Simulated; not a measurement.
`C[Se]B(Cl)Cl` + `N=C=O` → `O=C=NB(Cl)Cl` + `C[SeH]` at 600 K and 1 bar (ligand exchange at a B–Se bond).

Calculated with an electronic-structure code (gas phase, PBE0-D4/def2-TZVP geometries, no zero-point term in ΔE). CCSD(T)/CBS is the MP2 limit (def2-TZVPP, def2-QZVPP) plus CCSD(T) − MP2 in def2-TZVPP, frozen cores. This one scheme is used for every species. For Se outer-core shells are correlated without core-valence functions, which leaves a few kJ/mol of doubt a bond. Scalar relativity is left out up to krypton. Each species was taken in one conformer, which may not be the lowest.

```csv
species,CCSD(T)/CBS energy (Eh),H − E (kJ/mol),S (J/(mol·K))
`C[Se]B(Cl)Cl`,-3385.02344,173.3,442.7
`N=C=O`,-168.51995,83.3,274.5
`O=C=NB(Cl)Cl`,-1112.39409,102.4,413.7
`C[SeH]`,-2441.15625,149.5,312.9
```

H − E and S are ideal-gas, rigid-rotor, harmonic terms from PBE0-D4/def2-TZVP, for one conformer and one mirror image of each species. 1 Eh = 2625.50 kJ/mol, R = 8.31446 J/(mol·K).

Problem. By hand: ΔE, ΔH, ΔS and ΔG.

Solution. ΔE = (-1112.39409) + (-2441.15625) − (-3385.02344) − (-168.51995) = -0.00695 Eh = -18.2 kJ/mol. Δ(H − E) = 102.4 + 149.5 − 173.3 − 83.3 = -4.7, so ΔH = -22.9 kJ/mol. ΔS = 413.7 + 312.9 − 442.7 − 274.5 = 9.4 J/(mol·K). ΔG = -22.9 − 600 × (9.4)/1000 = -28.5 kJ/mol.

Problem. By hand: the equilibrium constant, and the temperature at which ΔG would vanish if ΔH and ΔS stayed fixed.

Solution. log₁₀ K = −ΔG/(RT ln 10) = 2.5. ΔH and −TΔS have one sign here, so there is no such temperature.

The number of gas molecules stays the same, so ΔS is small and ΔH decides. A doubt of 5 kJ/mol in ΔE shifts log₁₀ K by 0.4 here. Other conformers and mirror images would add mixing entropy, several J/(mol·K) or more a flexible species. Modes under 60 cm⁻¹, often nearly free rotors, make the harmonic entropy too high. These are equilibria of isolated gas molecules and say nothing of rates. Largest T1 diagnostic: 0.018 (customary marks: 0.02 for closed shells, 0.045 for open ones).

ΔS is within the doubt of such terms, so its sign, and with it that verdict, could turn.

Wall times of runs on species here (4 to 8 atoms): PBE0-D4/def2-TZVPP single point (4 runs), 1.1 to 3.1 s each on 2 to 4 threads; MP2/def2-QZVPP single point (3 runs), 9.5 to 17 s each on 2 to 4 threads; PBE0-D4/def2-TZVP relaxation (4 runs), 9.5 to 45 s each on 2 to 4 threads; CCSD(T)/def2-QZVPP single point, 28 s on 2 threads; CCSD(T)/def2-TZVPP single point (4 runs), 3.2 s to 2.3 min each on 2 to 4 threads; PBE0-D4/def2-TZVP vibrational analysis (4 runs), 16 s to 2.1 min each on 2 to 4 threads. The processor was Arm Neoverse V2 (where recorded). Some hosts were shared, and the program was a development build.
